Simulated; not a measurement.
H3AlSi, SMILES `[AlH2][SiH]` (excited triplet) (charge 0, multiplicity 3). This triplet is an excited state, 0.16 eV above the relaxed singlet at the level frozen-core CCSD(T)/cc-pVTZ.

Cartesian coordinates (Å):
```xyz
5

Al    -0.8596     0.0080    -0.0159
Si     1.4320    -0.5967    -0.3039
H     -1.9548    -0.9761    -0.5949
H     -1.2185     1.3569     0.7384
H      2.6009     0.2079     0.1763
```
Charge 0, spin multiplicity 3.

Frozen-core energies in 6-31g from the program at a geometry from PBE0-D3(BJ)/def2-TZVP; the HF reference has <S^2> = 2.01 and the T1 diagnostic is 0.018.

```json
[
 {"level": "HF", "energy (Ha)": "-532.45005", "difference from CCSDTQ (mHa)": "94.14"},
 {"level": "MP2", "energy (Ha)": "-532.51548", "difference from CCSDTQ (mHa)": "28.71"},
 {"level": "CCSD", "energy (Ha)": "-532.54181", "difference from CCSDTQ (mHa)": "2.38"},
 {"level": "CCSD(T)", "energy (Ha)": "-532.54340", "difference from CCSDTQ (mHa)": "0.79"},
 {"level": "CCSDT", "energy (Ha)": "-532.54410", "difference from CCSDTQ (mHa)": "0.09"},
 {"level": "CCSDT(Q)", "energy (Ha)": "-532.54417", "difference from CCSDTQ (mHa)": "0.02"},
 {"level": "CCSDTQ", "energy (Ha)": "-532.54419", "difference from CCSDTQ (mHa)": "0.00"}
]
```
